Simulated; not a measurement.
Compare A (`[CH2][SiH2]OC`•) with its isomer B (`CO[SiH]C`•).

Computed with an electronic-structure code on PBE0-D4/def2-TZVP structures; ΔE is electronic, products minus reactants. CBS: MP2 limit from def2 TZ/QZ plus the TZ coupled-cluster correction, frozen cores. Functionals use def2-TZVPP. B3LYP here is the variant with VWN-RPA as its local correlation; programs differ in this. Open shells (•) are unrestricted, without spin–orbit coupling. Each species was taken in one conformer, which may not be the lowest.

A:

Z-matrix (Å, degrees):
```
Si
O 1 1.644
C 1 1.829 2 107.1
H 1 1.495 2 110.3 3 121.4
H 1 1.495 2 110.1 3 -121.4
C 2 1.407 1 122.4 3 179.7
H 3 1.085 1 122.2 2 -1.3
H 3 1.085 1 122.5 2 178.8
H 6 1.097 2 111.6 1 61.2
H 6 1.097 2 111.6 1 -60.3
H 6 1.091 2 108.3 1 -179.5
```

B:

Z-matrix (Å, degrees):
```
C
O 1 1.407
H 1 1.092 2 108.3
H 1 1.097 2 111.7 3 119.4
H 1 1.095 2 111.2 3 -119.2
Si 2 1.650 1 123.7 3 -166.4
C 6 1.866 2 106.7 1 168.8
H 6 1.503 2 108.7 1 48.2
H 7 1.092 6 110.9 2 62.0
H 7 1.092 6 110.3 2 -178.0
H 7 1.094 6 110.1 2 -58.1
```

**Question.** Which isomer does CCSD(T)/CBS put lower? Give the gap. (Best estimate.)

**Answer.** The calculation gave: B, by 43.5 kJ/mol.

**Question.** Give E(B) − E(A) in kJ/mol with ωB97M-V, PBE-D4, CCSD/def2-TZVPP, B2PLYP, B3LYP, B3LYP-D4, r2SCAN-D4. (An estimate is asked.)

**Answer.** Computed: ωB97M-V -42.4, PBE-D4 -62.6, CCSD/def2-TZVPP -38.4, B2PLYP -45.3, B3LYP -45.2, B3LYP-D4 -46.4, r2SCAN-D4 -45.5. None reverses the order clearly.

**Question.** Does the order hold for the free energy at 298.15 K (harmonic terms from PBE0-D4)? (Best estimate.)

**Answer.** The program gave: Yes: G(B) − G(A) = -28.4 kJ/mol, for one conformer each. Modes under 60 cm⁻¹, often nearly free rotors, make the harmonic entropy too high.

Largest T1 diagnostic: 0.013.

Leaving LDA and LC-ωPBE aside and taking each functional with its dispersion term where it has one, the values, not all of them listed here, spread over 28.3 kJ/mol, from PBE-D4 to BHLYP-D4. LDA lies −14.8 kJ/mol from PBE without D4. From PBE to PBE0 (25 % exact exchange), in def2-TZVPP and without D4, E(B) − E(A) moves by +8.8 kJ/mol.

Wall-clock times of runs on species here (11 atoms): PBE-D4/def2-TZVPP single point (2 runs), 1.1 to 1.5 s each; PBE0-D4/def2-TZVPP single point (2 runs), 1.3 to 1.9 s each; B3LYP-D4/def2-TZVPP single point (2 runs), 1.6 to 2.4 s each; B97M-V/def2-TZVPP single point (2 runs), 3.1 to 4.6 s each; PBE0-D4/def2-TZVP relaxation (2 runs), 10 to 11 s each; CCSD(T)/def2-TZVPP single point (2 runs), 3.3 to 3.5 min each. They ran on 4 threads of AMD EPYC 9R45 or Intel Xeon 6985P-C. The hosts were shared, and the program was a development build.
